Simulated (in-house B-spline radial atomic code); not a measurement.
**Binding energies in Am VI (Am5+)**

NIST's tabulated ground configuration is [Rn] 5f4; each binding energy is the energy of the ion with one electron taken from that subshell, relaxed, less that of the parent. Level of theory: Dirac-Hartree-Fock, average of configuration, Fermi nucleus of rms radius 5.9048 fm; calculated with a B-spline radial code for spherical atoms. Energies include first-order Breit, QED and recoil terms.

```json
{"subshell": "1s", "X-ray name": "K", "binding energy (eV)": "125040", "-ε (eV)": "125970.9", "relaxation (eV)": "106.0"}
{"subshell": "2s", "X-ray name": "L1", "binding energy (eV)": "23884.9", "-ε (eV)": "24064.0", "relaxation (eV)": "62.8"}
{"subshell": "2p1/2", "X-ray name": "L2", "binding energy (eV)": "23022.1", "-ε (eV)": "23207.6", "relaxation (eV)": "68.8"}
{"subshell": "2p3/2", "X-ray name": "L3", "binding energy (eV)": "18581.7", "-ε (eV)": "18708.6", "relaxation (eV)": "62.1"}
{"subshell": "3s", "X-ray name": "M1", "binding energy (eV)": "6213", "-ε (eV)": "6272.9", "relaxation (eV)": "35.0"}
{"subshell": "3p1/2", "X-ray name": "M2", "binding energy (eV)": "5822.2", "-ε (eV)": "5883.1", "relaxation (eV)": "36.7"}
{"subshell": "3p3/2", "X-ray name": "M3", "binding energy (eV)": "4781.7", "-ε (eV)": "4827.5", "relaxation (eV)": "33.0"}
{"subshell": "3d3/2", "X-ray name": "M4", "binding energy (eV)": "4171.9", "-ε (eV)": "4217.8", "relaxation (eV)": "36.8"}
{"subshell": "3d5/2", "X-ray name": "M5", "binding energy (eV)": "3967.3", "-ε (eV)": "4009.1", "relaxation (eV)": "35.6"}
{"subshell": "4s", "X-ray name": "N1", "binding energy (eV)": "1700.4", "-ε (eV)": "1722.3", "relaxation (eV)": "15.7"}
{"subshell": "4p1/2", "X-ray name": "N2", "binding energy (eV)": "1521.9", "-ε (eV)": "1543.6", "relaxation (eV)": "15.9"}
{"subshell": "4p3/2", "X-ray name": "N3", "binding energy (eV)": "1243.8", "-ε (eV)": "1260.4", "relaxation (eV)": "14.0"}
{"subshell": "4d3/2", "X-ray name": "N4", "binding energy (eV)": "960.4", "-ε (eV)": "976.2", "relaxation (eV)": "14.3"}
{"subshell": "4d5/2", "X-ray name": "N5", "binding energy (eV)": "909.8", "-ε (eV)": "924.3", "relaxation (eV)": "13.8"}
{"subshell": "5s", "X-ray name": "O1", "binding energy (eV)": "444.2", "-ε (eV)": "451.4", "relaxation (eV)": "5.7"}
{"subshell": "5p1/2", "X-ray name": "O2", "binding energy (eV)": "371", "-ε (eV)": "377.7", "relaxation (eV)": "5.5"}
{"subshell": "5p3/2", "X-ray name": "O3", "binding energy (eV)": "303.1", "-ε (eV)": "308.1", "relaxation (eV)": "4.6"}
{"subshell": "5d3/2", "X-ray name": "O4", "binding energy (eV)": "192.1", "-ε (eV)": "196.1", "relaxation (eV)": "3.9"}
{"subshell": "5d5/2", "X-ray name": "O5", "binding energy (eV)": "181.7", "-ε (eV)": "185.4", "relaxation (eV)": "3.7"}
{"subshell": "6s", "X-ray name": "P1", "binding energy (eV)": "117.5", "-ε (eV)": "118.8", "relaxation (eV)": "1.0"}
{"subshell": "6p1/2", "X-ray name": "P2", "binding energy (eV)": "92.15", "-ε (eV)": "93.22", "relaxation (eV)": "0.85"}
{"subshell": "6p3/2", "X-ray name": "P3", "binding energy (eV)": "78.44", "-ε (eV)": "79.09", "relaxation (eV)": "0.58"}
{"subshell": "5f", "X-ray name": "-", "binding energy (eV)": "66.84", "-ε (eV)": "68.63", "relaxation (eV)": "1.96"}
```

Relaxation = -ε minus the binding energy without Breit, QED and recoil terms.

Emission lines follow as differences of binding energies, with λ = 12398.42 eV·Å / E:

```json
{"line": "K-L3", "holes": "1s → 2p3/2", "energy (eV)": "106458.6", "wavelength (Å)": "0.11646"}
{"line": "K-L2", "holes": "1s → 2p1/2", "energy (eV)": "102018.2", "wavelength (Å)": "0.12153"}
{"line": "K-M3", "holes": "1s → 3p3/2", "energy (eV)": "120258.6", "wavelength (Å)": "0.1031"}
{"line": "L3-M5", "holes": "2p3/2 → 3d5/2", "energy (eV)": "14614.4", "wavelength (Å)": "0.84837"}
{"line": "L2-M4", "holes": "2p1/2 → 3d3/2", "energy (eV)": "18850.2", "wavelength (Å)": "0.65773"}
{"line": "L1-M3", "holes": "2s → 3p3/2", "energy (eV)": "19103.2", "wavelength (Å)": "0.64902"}
{"line": "L3-M1", "holes": "2p3/2 → 3s", "energy (eV)": "12368.7", "wavelength (Å)": "1.0024"}
{"line": "L2-N4", "holes": "2p1/2 → 4d3/2", "energy (eV)": "22061.7", "wavelength (Å)": "0.56199"}
```

(1) What screening constant σ does Moseley's law, E = (3/4)·13.6057 eV·(Z - σ)², need for K-L3?

Moseley's non-relativistic formula needs a falling, then negative, screening constant for heavy elements, because relativity binds the 1s electron more strongly than the formula allows.

(2) What does it cost to remove both a 5p1/2 and a 5d5/2 electron?

(3) What does it cost to remove both a 2p3/2 and a 6p1/2 electron?

(4) What does it cost to remove two 5d3/2 electrons?

Results:

(1) σ = -7.14.

(2) 576.1 eV, which is 23.4 eV more than the two single binding energies together.

(3) 18692 eV, which is 17.71 eV more than the two single binding energies together.

(4) 406.21 eV, which is 22.04 eV more than the two single binding energies together.

Cost: 38 timed runs behind this took 0.98 to 1.2 s of wall time each (median 1.1 s), on one thread (processor not recorded).
